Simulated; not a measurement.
The tennessine ion Ts3+, 114 electrons, occupied as [Hg] 5f14 6p5 6d10 7s2 7p3 (not the ground configuration).

All-electron calculation, non-relativistic Kohn-Sham, PBE, spin-polarised, spherical densities, point nucleus; open shells are filled with parallel spins first (spin-orbit coupling, left out, can overturn this in heavy ions); relativity is left out, which matters for an element this heavy. Program: a radial shooting solver on a logarithmic mesh with Libxc functionals.

Energy parts (eV):
| part | energy |
|---|---|
| total | -1235416.39 |
| kinetic | 1235227.86 |
| electron-nucleus | -2919943.89 |
| Hartree | 466754.97 |
| exchange-correlation | -17455.33 |

Orbitals (lengths in bohr, moments of r in powers of bohr; r(max) is where P^2 peaks):
1s up: occ. 1; eigenvalue (eV) -165524.7; r(max) 0.008575; <r^2> 0.0002223
1s down: occ. 1; eigenvalue (eV) -165524.5; r(max) 0.008575; <r^2> 0.0002223
2s up: occ. 1; eigenvalue (eV) -30196.42; r(max) 0.04610; <r^2> 0.003355
2s down: occ. 1; eigenvalue (eV) -30196.35; r(max) 0.04610; <r^2> 0.003355
2p up: occ. 3; eigenvalue (eV) -29441.69; r(max) 0.03558; <r^2> 0.002449
2p down: occ. 3; eigenvalue (eV) -29441.57; r(max) 0.03558; <r^2> 0.002449
3s up: occ. 1; eigenvalue (eV) -8302.534; r(max) 0.1228; <r^2> 0.01951
3s down: occ. 1; eigenvalue (eV) -8302.462; r(max) 0.1228; <r^2> 0.01951
3p up: occ. 3; eigenvalue (eV) -7913.528; r(max) 0.1145; <r^2> 0.01760
3p down: occ. 3; eigenvalue (eV) -7913.435; r(max) 0.1145; <r^2> 0.01760
3d up: occ. 5; eigenvalue (eV) -7185.918; r(max) 0.08842; <r^2> 0.01304
3d down: occ. 5; eigenvalue (eV) -7185.827; r(max) 0.08842; <r^2> 0.01304
4s up: occ. 1; eigenvalue (eV) -2444.457; r(max) 0.2599; <r^2> 0.08090
4s down: occ. 1; eigenvalue (eV) -2444.336; r(max) 0.2599; <r^2> 0.08090
4p up: occ. 3; eigenvalue (eV) -2250.163; r(max) 0.2552; <r^2> 0.07938
4p down: occ. 3; eigenvalue (eV) -2250.032; r(max) 0.2552; <r^2> 0.07938
4d up: occ. 5; eigenvalue (eV) -1884.282; r(max) 0.2410; <r^2> 0.07469
4d down: occ. 5; eigenvalue (eV) -1884.151; r(max) 0.2410; <r^2> 0.07469
4f up: occ. 7; eigenvalue (eV) -1367.471; r(max) 0.1962; <r^2> 0.06250
4f down: occ. 7; eigenvalue (eV) -1367.351; r(max) 0.1962; <r^2> 0.06250
5s up: occ. 1; eigenvalue (eV) -666.1710; r(max) 0.5031; <r^2> 0.2985
5s down: occ. 1; eigenvalue (eV) -665.9428; r(max) 0.5031; <r^2> 0.2984
5p up: occ. 3; eigenvalue (eV) -578.7832; r(max) 0.5091; <r^2> 0.3111
5p down: occ. 3; eigenvalue (eV) -578.5439; r(max) 0.5091; <r^2> 0.3110
5d up: occ. 5; eigenvalue (eV) -418.6954; r(max) 0.5207; <r^2> 0.3410
5d down: occ. 5; eigenvalue (eV) -418.4265; r(max) 0.5207; <r^2> 0.3407
5f up: occ. 7; eigenvalue (eV) -209.4779; r(max) 0.5408; <r^2> 0.4159
5f down: occ. 7; eigenvalue (eV) -209.1172; r(max) 0.5408; <r^2> 0.4151
6s up: occ. 1; eigenvalue (eV) -156.5167; r(max) 0.9817; <r^2> 1.185
6s down: occ. 1; eigenvalue (eV) -155.4660; r(max) 0.9817; <r^2> 1.185
6p up: occ. 3; eigenvalue (eV) -124.6391; r(max) 1.029; <r^2> 1.339
6p down: occ. 2; eigenvalue (eV) -123.5934; r(max) 1.029; <r^2> 1.338
6d up: occ. 5; eigenvalue (eV) -71.4518; r(max) 1.156; <r^2> 1.850
6d down: occ. 5; eigenvalue (eV) -70.3603; r(max) 1.156; <r^2> 1.836
7s up: occ. 1; eigenvalue (eV) -40.2882; r(max) 2.083; <r^2> 5.538
7s down: occ. 1; eigenvalue (eV) -38.0781; r(max) 2.063; <r^2> 5.526
7p up: occ. 3; eigenvalue (eV) -31.6720; r(max) 2.298; <r^2> 6.874
7p down: occ. 0; eigenvalue (eV) -29.3979; r(max) 2.287; <r^2> 6.988

The highest occupied level is 7p up at -31.672 eV. The electron density at the nucleus is 1.165e+06 e/bohr^3. Summed over all electrons, <r^2> = 73.42 bohr^2, which gives a Langevin (diamagnetic) susceptibility term of -58.2 x 10^-6 cm^3/mol.

The calculation behind this took 0.22 s of wall time on one thread (processor not recorded).
